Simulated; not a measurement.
`N[SiH](F)[O][SnH3]` + `C[SiH](N)[SiH2]N` → `C[Si@H](N)[Si@@H](N)F` + `N[SiH2][O][SnH3]`  (redistribution)

Program: an electronic-structure code. Geometries: PBE0-D4/def2-TZVP. ΔE: electronic, gas phase. CBS: MP2 limit from def2 TZ/QZ plus the TZ coupled-cluster correction, frozen cores. Functionals use def2-TZVPP. B3LYP here is the variant with VWN-RPA as its local correlation; programs differ in this. Elements past krypton have def2 core potentials. For Sn outer-core shells are correlated without core-valence functions, which leaves a few kJ/mol of doubt a bond. One conformer a species, not always the lowest.

```tsv
level	ΔE (kJ/mol)	difference from CCSD(T)/CBS
B3LYP-D4	11.4	-2.7
ωB97X-V	12.4	-1.7
B2PLYP	12.7	-1.4
r2SCAN	15.4	1.3
PBE0	13.8	-0.3
MP2/def2-TZVPP	14.2	0.1
HF/def2-QZVPP	15.6	1.5
MP2/def2-QZVPP	13.3	-0.8
SCS-MP2/def2-QZVPP	12.8	-1.3
MP2/CBS(def2)	12.6	-1.5
CCSD(T)/CBS	14.1	0
```

Largest T1 diagnostic among the species: 0.013.

CCSD(T)/CBS has its own doubt, a few kJ/mol and more with outer-core shells, so smaller differences from it don't rank the levels.

Wall-clock times of runs on species here: PBE0-D4/def2-TZVP relaxation (4 runs), 20 s to 2.5 min each. They ran on 2 to 4 threads of AMD EPYC 7R13 or Arm Neoverse V2, plus one NVIDIA H100 GPU for 3 of the runs. Shared hosts and GPUs; development build.
